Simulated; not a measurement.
Calculation: B3LYP-D3(BJ)/def2-SVP run with an electronic-structure code. No frequencies were computed at this level; a stability line speaks of the orbitals, not of the geometry.

Input:
```yaml
crystal:
  periodic: [false, false, false]
  atoms:
    - { symbol: In, position_ang: [0.267849, 0.306381, -0.379964] }
    - { symbol: C, position_ang: [-0.096467, -1.373575, -1.818289] }
    - { symbol: H, position_ang: [-1.16297, -1.590326, -1.87941] }
    - { symbol: H, position_ang: [0.430709, -2.27832, -1.513658] }
    - { symbol: H, position_ang: [0.24791, -1.103628, -2.81524] }
    - { symbol: C, position_ang: [-0.912532, 2.194257, -0.505496] }
    - { symbol: H, position_ang: [-1.95936, 1.968658, -0.311583] }
    - { symbol: H, position_ang: [-0.831788, 2.640522, -1.495917] }
    - { symbol: H, position_ang: [-0.564379, 2.914083, 0.23295] }
    - { symbol: C, position_ang: [2.059751, 0.187485, 0.968121] }
    - { symbol: H, position_ang: [1.85153, 0.664843, 1.92657] }
    - { symbol: H, position_ang: [2.904165, 0.704865, 0.516173] }
    - { symbol: H, position_ang: [2.357746, -0.846669, 1.146878] }
    - { symbol: O, position_ang: [-1.04417, -0.945755, 1.373] }
    - { symbol: H, position_ang: [-0.491594, -0.945909, 2.161031] }
    - { symbol: H, position_ang: [-1.055548, -1.84676, 1.033949] }
basis:
  gaussian: { orbitals: def2-svp }
hamiltonian:
  xc: b3lyp
  dispersion: d3bj
relax:
  max_steps: 150
```

Output:

```
[...]
these checks for a lower state are left out or cut short: starts, cluster_reference, orbital_swaps, neighbouring_geometries, increment
1599 factors; integrals over basis functions are off by at most 4.2e-4 eV
mean field evaluation 32: about -10509.1852 eV, gradient 3.0e-5 eV
mean field -10509.18521154 eV, -386.2054331426 hartree, gradient 7.4e-5 eV, S^2 0.000000; 0 other end points of the search recorded, 0 dependent functions left out
reference -10509.18550557 eV, -386.2054439480 hartree; 29, 29 occupied and 108, 108 virtual orbitals, 1599 factors
relax step   4: F+E_penalty+E_count = -10509.70809854 eV  Δ(F+E_penalty+E_count) = -1.061e-3 eV  max|allowed force component| = 4.828e-2 eV/Å  Δτ_max = 0.0427 Å  (25 SCF iters, accepted)
these checks for a lower state are left out or cut short: starts, cluster_reference, orbital_swaps, neighbouring_geometries, increment
1599 factors; integrals over basis functions are off by at most 4.2e-4 eV
mean field -10509.18562238 eV, -386.2054482408 hartree, gradient 7.4e-5 eV, S^2 0.000000; 0 other end points of the search recorded, 0 dependent functions left out
reference -10509.18591642 eV, -386.2054590463 hartree; 29, 29 occupied and 108, 108 virtual orbitals, 1599 factors
relax step   5: F+E_penalty+E_count = -10509.70904240 eV  Δ(F+E_penalty+E_count) = -9.439e-4 eV  max|allowed force component| = 3.636e-2 eV/Å  Δτ_max = 0.0221 Å  (26 SCF iters, accepted)
these checks for a lower state are left out or cut short: starts, cluster_reference, orbital_swaps, neighbouring_geometries, increment
1599 factors; integrals over basis functions are off by at most 4.1e-4 eV
mean field -10509.18594985 eV, -386.2054602747 hartree, gradient 7.3e-5 eV, S^2 0.000000; 0 other end points of the search recorded, 0 dependent functions left out
reference -10509.18624411 eV, -386.2054710887 hartree; 29, 29 occupied and 108, 108 virtual orbitals, 1599 factors
relax step   6: F+E_penalty+E_count = -10509.70930608 eV  Δ(F+E_penalty+E_count) = -2.637e-4 eV  max|allowed force component| = 4.266e-3 eV/Å  Δτ_max = 0.0194 Å  (24 SCF iters, accepted)
these checks for a lower state are left out or cut short: starts, cluster_reference, orbital_swaps, neighbouring_geometries, increment
1599 factors; integrals over basis functions are off by at most 4.1e-4 eV
mean field -10509.18615317 eV, -386.2054677466 hartree, gradient 7.3e-5 eV, S^2 0.000000; 0 other end points of the search recorded, 0 dependent functions left out
reference -10509.18644775 eV, -386.2054785724 hartree; 29, 29 occupied and 108, 108 virtual orbitals, 1599 factors
relax step   7: F+E_penalty+E_count = -10509.70950161 eV  Δ(F+E_penalty+E_count) = -1.955e-4 eV  max|allowed force component| = 1.407e-2 eV/Å  Δτ_max = 0.0329 Å  (24 SCF iters, accepted)
these checks for a lower state are left out or cut short: starts, cluster_reference, orbital_swaps, neighbouring_geometries, increment
1599 factors; integrals over basis functions are off by at most 4.1e-4 eV
mean field -10509.18628909 eV, -386.2054727417 hartree, gradient 7.3e-5 eV, S^2 0.000000; 0 other end points of the search recorded, 0 dependent functions left out
reference -10509.18658396 eV, -386.2054835781 hartree; 29, 29 occupied and 108, 108 virtual orbitals, 1599 factors
relax step   8: F+E_penalty+E_count = -10509.70958403 eV  Δ(F+E_penalty+E_count) = -8.242e-5 eV  max|allowed force component| = 4.836e-2 eV/Å  Δτ_max = 0.0431 Å  (24 SCF iters, accepted)
these checks for a lower state are left out or cut short: starts, cluster_reference, orbital_swaps, neighbouring_geometries, increment
1599 factors; integrals over basis functions are off by at most 4.1e-4 eV
mean field -10509.18641854 eV, -386.2054774989 hartree, gradient 2.2e-5 eV, S^2 0.000000; 0 other end points of the search recorded, 0 dependent functions left out
reference -10509.18671338 eV, -386.2054883342 hartree; 29, 29 occupied and 108, 108 virtual orbitals, 1599 factors
relax step   9: F+E_penalty+E_count = -10509.70973217 eV  Δ(F+E_penalty+E_count) = -1.481e-4 eV  max|allowed force component| = 3.080e-2 eV/Å  Δτ_max = 0.0056 Å  (22 SCF iters, accepted)
these checks for a lower state are left out or cut short: starts, cluster_reference, orbital_swaps, neighbouring_geometries, increment
1599 factors; integrals over basis functions are off by at most 4.1e-4 eV
mean field evaluation 64: about -10509.1866 eV, gradient 1.6e-5 eV
mean field -10509.18660978 eV, -386.2054845269 hartree, gradient 1.6e-5 eV, S^2 0.000000; 0 other end points of the search recorded, 0 dependent functions left out
reference -10509.18690467 eV, -386.2054953637 hartree; 29, 29 occupied and 108, 108 virtual orbitals, 1599 factors
relax step  10: F+E_penalty+E_count = -10509.70988507 eV  Δ(F+E_penalty+E_count) = -1.529e-4 eV  max|allowed force component| = 1.939e-3 eV/Å  Δτ_max = 0.0164 Å  (22 SCF iters, accepted)
these checks for a lower state are left out or cut short: starts, cluster_reference, orbital_swaps, neighbouring_geometries, increment
1599 factors; integrals over basis functions are off by at most 4.1e-4 eV
mean field -10509.18673183 eV, -386.2054890122 hartree, gradient 7.2e-5 eV, S^2 0.000000; 0 other end points of the search recorded, 0 dependent functions left out
reference -10509.18702674 eV, -386.2054998497 hartree; 29, 29 occupied and 108, 108 virtual orbitals, 1599 factors
relax step  11: F+E_penalty+E_count = -10509.71003672 eV  Δ(F+E_penalty+E_count) = -1.516e-4 eV  max|allowed force component| = 3.071e-2 eV/Å  Δτ_max = 0.0531 Å  (24 SCF iters, accepted)
these checks for a lower state are left out or cut short: starts, cluster_reference, orbital_swaps, neighbouring_geometries, increment
1599 factors; integrals over basis functions are off by at most 4.1e-4 eV
mean field -10509.18634527 eV, -386.2054748064 hartree, gradient 7.0e-5 eV, S^2 0.000000; 0 other end points of the search recorded, 0 dependent functions left out
reference -10509.18664058 eV, -386.2054856589 hartree; 29, 29 occupied and 108, 108 virtual orbitals, 1599 factors
relax step  12: F+E_penalty+E_count = -10509.70919045 eV  Δ(F+E_penalty+E_count) = +8.463e-4 eV  max|allowed force component| = 1.230e-1 eV/Å  Δτ_max = 0.0768 Å  (25 SCF iters, rejected (line search))
these checks for a lower state are left out or cut short: starts, cluster_reference, orbital_swaps, neighbouring_geometries, increment
1599 factors; integrals over basis functions are off by at most 4.1e-4 eV
mean field -10509.18704038 eV, -386.2055003510 hartree, gradient 7.3e-5 eV, S^2 0.000000; 0 other end points of the search recorded, 0 dependent functions left out
reference -10509.18733545 eV, -386.2055111946 hartree; 29, 29 occupied and 108, 108 virtual orbitals, 1599 factors
relax step  13: F+E_penalty+E_count = -10509.71020004 eV  Δ(F+E_penalty+E_count) = -1.633e-4 eV  max|allowed force component| = 1.131e-2 eV/Å  Δτ_max = 0.0203 Å  (24 SCF iters, accepted)
these checks for a lower state are left out or cut short: starts, cluster_reference, orbital_swaps, neighbouring_geometries, increment
1599 factors; integrals over basis functions are off by at most 4.1e-4 eV
mean field -10509.18721090 eV, -386.2055066176 hartree, gradient 7.2e-5 eV, S^2 0.000000; 0 other end points of the search recorded, 0 dependent functions left out
reference -10509.18750605 eV, -386.2055174641 hartree; 29, 29 occupied and 108, 108 virtual orbitals, 1599 factors
relax step  14: F+E_penalty+E_count = -10509.71031381 eV  Δ(F+E_penalty+E_count) = -1.138e-4 eV  max|allowed force component| = 2.336e-2 eV/Å  Δτ_max = 0.0340 Å  (24 SCF iters, accepted)
these checks for a lower state are left out or cut short: starts, cluster_reference, orbital_swaps, neighbouring_geometries, increment
1599 factors; integrals over basis functions are off by at most 4.1e-4 eV
mean field -10509.18728470 eV, -386.2055093296 hartree, gradient 7.2e-5 eV, S^2 0.000000; 0 other end points of the search recorded, 0 dependent functions left out
reference -10509.18757990 eV, -386.2055201780 hartree; 29, 29 occupied and 108, 108 virtual orbitals, 1599 factors
relax step  15: F+E_penalty+E_count = -10509.71036432 eV  Δ(F+E_penalty+E_count) = -5.050e-5 eV  max|allowed force component| = 4.838e-2 eV/Å  Δτ_max = 0.0391 Å  (24 SCF iters, accepted)
these checks for a lower state are left out or cut short: starts, cluster_reference, orbital_swaps, neighbouring_geometries, increment
1599 factors; integrals over basis functions are off by at most 4.1e-4 eV
mean field evaluation 96: about -10509.1874 eV, gradient 8.5e-6 eV
mean field -10509.18740232 eV, -386.2055136521 hartree, gradient 8.5e-6 eV, S^2 0.000000; 0 other end points of the search recorded, 0 dependent functions left out
reference -10509.18769750 eV, -386.2055244998 hartree; 29, 29 occupied and 108, 108 virtual orbitals, 1599 factors
relax step  16: F+E_penalty+E_count = -10509.71046397 eV  Δ(F+E_penalty+E_count) = -9.965e-5 eV  max|allowed force component| = 2.952e-2 eV/Å  Δτ_max = 0.0058 Å  (22 SCF iters, accepted)
these checks for a lower state are left out or cut short: starts, cluster_reference, orbital_swaps, neighbouring_geometries, increment
1599 factors; integrals over basis functions are off by at most 4.1e-4 eV
mean field -10509.18745084 eV, -386.2055154352 hartree, gradient 1.7e-5 eV, S^2 0.000000; 0 other end points of the search recorded, 0 dependent functions left out
reference -10509.18774597 eV, -386.2055262811 hartree; 29, 29 occupied and 108, 108 virtual orbitals, 1599 factors
relax step  17: F+E_penalty+E_count = -10509.71055632 eV  Δ(F+E_penalty+E_count) = -9.235e-5 eV  max|allowed force component| = 7.528e-3 eV/Å  Δτ_max = 0.0164 Å  (22 SCF iters, accepted)
these checks for a lower state are left out or cut short: starts, cluster_reference, orbital_swaps, neighbouring_geometries, increment
1599 factors; integrals over basis functions are off by at most 4.2e-4 eV
mean field -10509.18748325 eV, -386.2055166263 hartree, gradient 7.2e-5 eV, S^2 0.000000; 0 other end points of the search recorded, 0 dependent functions left out
reference -10509.18777829 eV, -386.2055274687 hartree; 29, 29 occupied and 108, 108 virtual orbitals, 1599 factors
relax step  18: F+E_penalty+E_count = -10509.71065108 eV  Δ(F+E_penalty+E_count) = -9.475e-5 eV  max|allowed force component| = 1.500e-2 eV/Å  Δτ_max = 0.0384 Å  (24 SCF iters, accepted)
these checks for a lower state are left out or cut short: starts, cluster_reference, orbital_swaps, neighbouring_geometries, increment
1599 factors; integrals over basis functions are off by at most 4.2e-4 eV
mean field -10509.18731733 eV, -386.2055105290 hartree, gradient 7.1e-5 eV, S^2 0.000000; 0 other end points of the search recorded, 0 dependent functions left out
reference -10509.18761221 eV, -386.2055213653 hartree; 29, 29 occupied and 108, 108 virtual orbitals, 1599 factors
relax step  19: F+E_penalty+E_count = -10509.71052156 eV  Δ(F+E_penalty+E_count) = +1.295e-4 eV  max|allowed force component| = 6.498e-2 eV/Å  Δτ_max = 0.0625 Å  (24 SCF iters, rejected (line search))
these checks for a lower state are left out or cut short: starts, cluster_reference, orbital_swaps, neighbouring_geometries, increment
1599 factors; integrals over basis functions are off by at most 4.2e-4 eV
mean field -10509.18753688 eV, -386.2055185970 hartree, gradient 7.2e-5 eV, S^2 0.000000; 0 other end points of the search recorded, 0 dependent functions left out
reference -10509.18783184 eV, -386.2055294368 hartree; 29, 29 occupied and 108, 108 virtual orbitals, 1599 factors
relax step  20: F+E_penalty+E_count = -10509.71071416 eV  Δ(F+E_penalty+E_count) = -6.308e-5 eV  max|allowed force component| = 9.852e-3 eV/Å  Δτ_max = 0.0271 Å  (24 SCF iters, accepted)
1599 factors; integrals over basis functions are off by at most 4.2e-4 eV
mean field evaluation 128: about -10509.1875 eV, gradient 4.3e-2 eV
mean field -10509.18753688 eV, -386.2055185970 hartree, gradient 7.2e-5 eV, S^2 0.000000; 1 other end points of the search recorded, 0 dependent functions left out
reference -10509.18783184 eV, -386.2055294368 hartree; 29, 29 occupied and 108, 108 virtual orbitals, 1599 factors
Total energy: -10509.71100913 eV, -386.2247558474 hartree
Atom 0 at     0.254214     0.291928    -0.338896 Å, force    -0.001827    -0.002610     0.002371 eV/Å
Atom 1 at    -0.098969    -1.368235    -1.746979 Å, force     0.000323     0.000537    -0.000730 eV/Å
Atom 2 at    -1.175890    -1.572781    -1.866277 Å, force     0.000884     0.000749     0.000292 eV/Å
Atom 3 at     0.404432    -2.291793    -1.417795 Å, force    -0.000012     0.000747    -0.000033 eV/Å
Atom 4 at     0.296324    -1.111757    -2.743383 Å, force    -0.000335    -0.000865    -0.000482 eV/Å
Atom 5 at    -0.911281     2.141385    -0.492545 Å, force    -0.003498     0.005018    -0.001565 eV/Å
Atom 6 at    -1.971598     1.914889    -0.684406 Å, force     0.004895     0.001058     0.000208 eV/Å
Atom 7 at    -0.538694     2.758899    -1.325971 Å, force    -0.001308    -0.001921     0.004486 eV/Å
Atom 8 at    -0.836094     2.732765     0.432875 Å, force    -0.000136    -0.003143    -0.004220 eV/Å
Atom 9 at     2.083883     0.215441     0.889296 Å, force     0.000292    -0.000233    -0.000705 eV/Å
Atom 10 at     1.921216     0.669694     1.880767 Å, force    -0.000430     0.000087    -0.000511 eV/Å
Atom 11 at     2.893884     0.781130     0.400718 Å, force     0.000578     0.000054     0.000132 eV/Å
Atom 12 at     2.436785    -0.819720     1.025429 Å, force     0.000364     0.000193     0.000073 eV/Å
Atom 13 at    -1.034045    -0.873225     1.426168 Å, force     0.003527    -0.009852     0.004195 eV/Å
Atom 14 at    -0.413635    -1.090683     2.137865 Å, force    -0.001363     0.005623    -0.001323 eV/Å
Atom 15 at    -1.309680    -1.727787     1.062249 Å, force    -0.001955     0.004558    -0.002187 eV/Å
Dipole moment:    -0.130891    -0.493964     0.402105 e Å
```

Cost: around 4 core-minutes (rough).
